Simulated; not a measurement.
Species: SiOH, charge 1, singlet. Linear SiOH+, with H on O (SMILES [OH+]=[Si]).
B3LYP-D3(BJ)/def2-TZVP minimum from the program:
```xyz
3

O      0.0000     0.0000    -0.8973
Si     0.0000     0.0000     0.6459
H      0.0000     0.0000    -1.8643
```
Charge +1, spin multiplicity 1.

Total energies in cc-pV(Q+d)Z, 10 correlated electrons, 6 frozen orbitals. Radicals and triplets start from unrestricted determinants; spin-orbit coupling is neglected. Cores are frozen in correlated methods. No relativity.

| method | program | energy (Eh) | minus CCSDT(Q) (mEh) |
|---|---|---|---|
| HF | unnamed code | -364.18540 | 360.21 |
| MP2 | unnamed code | -364.52162 | 23.99 |
| CCSD | unnamed code | -364.53076 | 14.85 |
| CCSD(T) | unnamed code | -364.54462 | 0.99 |
| CCSDT(Q) | unnamed code | -364.54561 | 0.00 |

Rough core times of the program's runs on a shared machine: CCSD(T) under 20 s, CCSDT(Q) 9 min.
